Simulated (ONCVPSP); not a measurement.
# Scattering properties, ONCV potential for chromium

| Quantity | Value |
| --- | --- |
| Element | chromium |
| Generator | ONCVPSP 4.0.1 |
| Type | optimised norm-conserving Vanderbilt (ONCV) |
| Functional | PBE |
| Relativity | scalar-relativistic |
| Frozen core | [Ne] |
| Valence charge | 14 |
| Reference configuration | 3s2 3p6 3d5 4s1 |
| Partial waves | 3s+4s: rc 1.20 bohr, ncon 4, nbas 8, qcut 8.5 1/bohr, 2 projectors; 3p: rc 1.25 bohr, ncon 4, nbas 7, qcut 10.3 1/bohr, 2 projectors, debl 0.4 Ha; 3d: rc 1.55 bohr, ncon 4, nbas 9, qcut 11.2 1/bohr, 3 projectors, debl 2.3 Ha |
| Local potential | polynomial inside 0.75 bohr (lpopt 3, dvloc0 6 Ha) |
| Core correction | Teter function, fcfact 5.5, rcfact 1.45 |

In the p channel the program set the typed energies aside and used -1.670, 0.250 Ha.

The phase is arctan(r·R′/R) of the radial function R(r), unwrapped; energies in Ha, scanned from -4 to 5 Ha. A pole is an energy at which the radial function vanishes at the test radius. The pseudo phase is shifted by a multiple of π to meet the all-electron one at the reference energy, and phase errors are pseudo minus all-electron; the curves can meet again beyond the range given. Levels narrower than the energy grid can be missing from the lists of poles.

Task: For each channel, where are the poles, and over which energies does the pseudopotential scatter like the atom?

Result:

```tsv
channel	radius (bohr)	reference energy (Ha)	poles, all-electron	poles, pseudo	unbroken range about the reference energy with phases within 0.05 rad	phase error 1 Ha above the reference energy (rad)
s	1.22	-0.15	-1.05	-1.05	the whole range	-0.000
p	1.27	-1.67	-0.18	-0.18	the whole range	-0.000
d	1.58	-0.11	0.63	0.63	the whole range	-0.000
```

Phases in the p channel:

| E (Ha) | all-electron | pseudo |
| --- | --- | --- |
| -3.98 | 0.860 | 0.860 |
| -3.50 | 0.627 | 0.627 |
| -3.02 | 0.189 | 0.189 |
| -2.54 | -0.459 | -0.459 |
| -2.06 | -0.966 | -0.966 |
| -1.58 | -1.242 | -1.242 |
| -1.10 | -1.399 | -1.399 |
| -0.62 | -1.501 | -1.501 |
| -0.14 | -1.576 | -1.576 |
| 0.34 | -1.637 | -1.637 |
| 0.82 | -1.691 | -1.691 |
| 1.30 | -1.744 | -1.744 |
| 1.78 | -1.800 | -1.800 |
| 2.26 | -1.864 | -1.864 |
| 2.74 | -1.944 | -1.944 |
| 3.22 | -2.051 | -2.052 |
| 3.70 | -2.209 | -2.210 |
| 4.18 | -2.458 | -2.461 |
| 4.66 | -2.852 | -2.858 |

Timing: the ONCVPSP run behind this took 15 s (wall time) on one thread (processor not recorded).
